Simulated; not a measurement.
Ba, 56 electrons, occupied as [Kr] 4d10 5s1 5p6 6s2 5d1 (not the ground configuration).

Calculated with a radial shooting solver on a logarithmic mesh with Libxc functionals: Dirac Kohn-Sham, B86b exchange with PBE correlation, spin-unpolarised, spherical densities, point nucleus; open shells fill j = l - 1/2 first.

Energy parts (Ry):
part                       energy
total                 -16277.9283
kinetic                17377.9025
electron-nucleus      -39571.7768
Hartree                 6313.6262
exchange-correlation    -397.6802

Orbitals (lengths in bohr, moments of r in powers of bohr):
| orbital | occ. | eigenvalue (Ry) | <r^4> | <r> | <r^2> | small-component weight |
|---|---|---|---|---|---|---|
| 1s1/2 | 2 | -2736.982 | 2.073e-06 | 0.02558 | 0.0008882 | 4.28e-02 |
| 2s1/2 | 2 | -432.7036 | 0.0003457 | 0.1093 | 0.01415 | 9.24e-03 |
| 2p1/2 | 2 | -407.5907 | 0.0002188 | 0.09193 | 0.01041 | 9.27e-03 |
| 2p3/2 | 4 | -379.5266 | 0.0002685 | 0.09792 | 0.01168 | 8.75e-03 |
| 3s1/2 | 2 | -91.59736 | 0.01438 | 0.2916 | 0.09729 | 2.79e-03 |
| 3p1/2 | 2 | -81.06187 | 0.01351 | 0.2815 | 0.09210 | 2.73e-03 |
| 3p3/2 | 4 | -75.63711 | 0.01579 | 0.2934 | 0.09984 | 2.59e-03 |
| 3d3/2 | 4 | -57.16357 | 0.01238 | 0.2644 | 0.08260 | 2.47e-03 |
| 3d5/2 | 6 | -56.00739 | 0.01299 | 0.2681 | 0.08481 | 2.43e-03 |
| 4s1/2 | 2 | -18.22311 | 0.3824 | 0.6736 | 0.5121 | 8.41e-04 |
| 4p1/2 | 2 | -14.39268 | 0.4571 | 0.6965 | 0.5519 | 7.77e-04 |
| 4p3/2 | 4 | -13.26126 | 0.5319 | 0.7236 | 0.5953 | 7.32e-04 |
| 4d3/2 | 4 | -7.00401 | 0.8745 | 0.7929 | 0.7300 | 5.92e-04 |
| 4d5/2 | 6 | -6.81121 | 0.9187 | 0.8027 | 0.7481 | 5.80e-04 |
| 5s1/2 | 1 | -2.67237 | 12.69 | 1.617 | 2.937 | 1.83e-04 |
| 5p1/2 | 2 | -1.65647 | 21.73 | 1.823 | 3.764 | 1.45e-04 |
| 5p3/2 | 4 | -1.49487 | 25.92 | 1.903 | 4.103 | 1.34e-04 |
| 6s1/2 | 2 | -0.26597 | 814.2 | 4.512 | 23.00 | 2.43e-05 |
| 5d3/2 | 1 | -0.23205 | 251.0 | 3.074 | 11.33 | 5.44e-05 |
| 5d5/2 | 0 | -0.21993 | 273.9 | 3.137 | 11.81 | 5.23e-05 |
| 6p1/2 | 0 | -0.10759 | 2542 | 5.871 | 39.42 | 1.39e-05 |
| 6p3/2 | 0 | -0.09548 | 3062 | 6.144 | 43.20 | 1.27e-05 |

The highest occupied level is 5d3/2 at -3.157 eV. Summed over all electrons, <r^2> = 97.84 bohr^2, which gives a Langevin (diamagnetic) susceptibility term of -77.5 x 10^-6 cm^3/mol.

Timing: the calculation behind this took 0.18 s on one thread (processor not recorded).
